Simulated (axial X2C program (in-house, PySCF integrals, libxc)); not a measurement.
# Curves of BkCN from open-shell CI on f9 s1

Calculated with an in-house all-electron X2C program for linear molecules (integrals from PySCF): two-component X2C with atomic mean-field Coulomb and Gaunt terms, basis Bk dyall-v3z, C dyall-v3z, N dyall-av3z (cores contracted in-house). Orbitals come from Hartree–Fock averaged over the configuration Bk f9 s1; CI then distributes these electrons over the f, s shells of Bk.

Scan along the Bk–C bond with CN moving as one mass, its bond held at 1.160 Å; masses Bk 247.070 u, C 12.000 u, N 14.003 u. Energies in cm⁻¹ from the lowest point; levels are followed by energy order within each Ω. Lowest level at 2.549 Å: 100% f9 s1.

| R (Å) | (1)Ω=8 | (1)Ω=7 | (1)Ω=6 | (1)Ω=5 | (1)Ω=4 | (1)Ω=3 | (1)Ω=2 | (1)Ω=1 | (1)Ω=0 |
| --- | --- | --- | --- | --- | --- | --- | --- | --- | --- |
| 2.371 | 1112 | 1388 | 1654 | 1879 | 2045 | 2152 | 2211 | 2237 | 2245 |
| 2.460 | 260 | 558 | 835 | 1066 | 1236 | 1346 | 1408 | 1437 | 1446 |
| 2.549 | 0 | 306 | 585 | 815 | 984 | 1094 | 1158 | 1190 | 1199 |
| 2.651 | 235 | 540 | 813 | 1036 | 1201 | 1310 | 1374 | 1406 | 1416 |
| 2.753 | 873 | 1169 | 1432 | 1645 | 1802 | 1908 | 1971 | 2004 | 2013 |
| 2.868 | 1915 | 2196 | 2443 | 2642 | 2789 | 2889 | 2951 | 2983 | 2993 |
| 3.008 | 3458 | 3717 | 3942 | 4122 | 4257 | 4349 | 4407 | 4438 | 4448 |

Task: Fit the curves (1)Ω=8, (1)Ω=7, (1)Ω=6, (1)Ω=5, (1)Ω=4, (1)Ω=3, (1)Ω=2, (1)Ω=1, (1)Ω=0 near their minima.

Result: From the open-shell CI curves, Te from the lowest:

```csv
level,Te (cm⁻¹),Re (Å),ωe (cm⁻¹)
(1)Ω=8,0,2.553,279.3
(1)Ω=7,306,2.552,276.8
(1)Ω=6,585,2.553,274.6
(1)Ω=5,814,2.553,272.8
(1)Ω=4,983,2.554,271.5
(1)Ω=3,1094,2.554,270.8
(1)Ω=2,1158,2.554,270.5
(1)Ω=1,1189,2.554,270.3
(1)Ω=0,1199,2.553,270.3
```

Without dynamic correlation distances can be off by several hundredths of an Å (long for ionic bonds, short for multiple bonds) and the wavenumbers are rough.

The 9 lowest curves are shown; the next is (2)Ω=7, from 2021 cm⁻¹.

There is no dynamic correlation: spin–orbit spacings and, for f shells, spacings inside one term are the most reliable numbers, splittings between terms come out too wide, and energies between configurations are not reliable, so the lowest level need not be the ground state of the molecule. At most 4 roots were kept for each Ω > 0 (twice that for Ω = 0) within 2.2 eV of the lowest, so higher up levels can be missing between those listed; levels with Ω > 0 are doubly degenerate and listed once, Ω = 0 levels singly. The molecule was held linear; bending was not examined.

Cost: 9 timed runs behind this (inputs of 3 atoms) took 8.3 s to 3.1 min of wall time each (median 12 s), on one thread of Arm Neoverse N1. The hosts were shared with other jobs.
